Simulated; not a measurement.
Consider the ligand exchange at the Al–C bond: `[CH3][Al]1[CH2][SiH2]1` + H–F → `[F][Al]1[CH2][SiH2]1` + CH₄.

Program: an electronic-structure code. Geometries: PBE0-D4/def2-TZVP. ΔE: electronic, gas phase. CCSD(T)/CBS is the MP2 limit (def2-TZVPP, def2-QZVPP) plus CCSD(T) − MP2 in def2-TZVPP, frozen cores. This one scheme is used for every species. Functionals use def2-TZVPP. HSE06 is defined as in plane-wave codes.

| level | ΔE (eV) |
| --- | --- |
| r2SCANh-D4 | -1.88 |
| CAM-B3LYP-D4 | -1.94 |
| HSE06 | -1.78 |
| MP2/def2-SVP | -2.01 |
| CCSD/def2-SVP | -2.00 |
| CCSD(T)/def2-TZVPP | -1.86 |
| HF/def2-QZVPP | -2.04 |
| SCS-MP2/def2-QZVPP | -1.92 |

(1) What does CCSD(T)/CBS give? (An estimate is asked.)

(2) What do rigid-rotor, harmonic-oscillator terms from PBE0-D4/def2-TZVP frequencies (298.15 K, 1 bar) make of the CCSD(T)/CBS value? (An estimate is asked.)

Largest T1 diagnostic among the species: 0.014.

## Answers

(1) The program gave: -1.84 eV. The listed levels differ from it by -0.04, -0.10, 0.06, -0.17, -0.16, -0.02, -0.20, -0.08 eV.

(2) The calculation gave: ΔZPE = +0.07 eV, ΔH = -1.80 eV, ΔS = -19 J/(mol·K), ΔG = -1.74 eV. Modes under 50 cm⁻¹ make the entropy rough.

In def2-TZVPP, CCSD(T) changes the Hartree–Fock value by +0.17 eV (the triples alone add +0.02 eV) and MP2 changes it by +0.16 eV. At CCSD(T), def2-SVP lies −0.15 eV from the extrapolated value and def2-TZVPP −0.01 eV. The D4 term adds +0.05 eV with B3LYP and +0.03 eV with PBE0; it sums over pairs of atoms, weighted by their polarisabilities, and B3LYP, whose exchange is more repulsive, gets the larger term.

B3LYP here is the variant with VWN-RPA as its local correlation; programs differ in this.

CCSD(T)/CBS has its own doubt, a few kJ/mol and more with outer-core shells, so smaller differences from it don't rank the levels.

Wall times of runs on species here (2 to 11 atoms): CCSD(T)/def2-SVP single point (4 runs), 0.15 to 4.5 s each; CAM-B3LYP-D4/def2-TZVPP single point (4 runs), 0.2 to 6 s each; r2SCANh-D4/def2-TZVPP single point (4 runs), 0.45 to 8.6 s each; CCSD(T)/def2-QZVPP single point (2 runs), 0.75 to 4.8 s each; CCSD(T)/def2-TZVPP single point (4 runs), 0.25 s to 8.8 min each; PBE0-D4/def2-TZVP vibrational analysis (4 runs), 1.2 s to 3.7 min each. They ran on 2 threads of Arm Neoverse V1 or Intel Xeon 6975P-C (where recorded). Some hosts were shared, and the program was a development build.
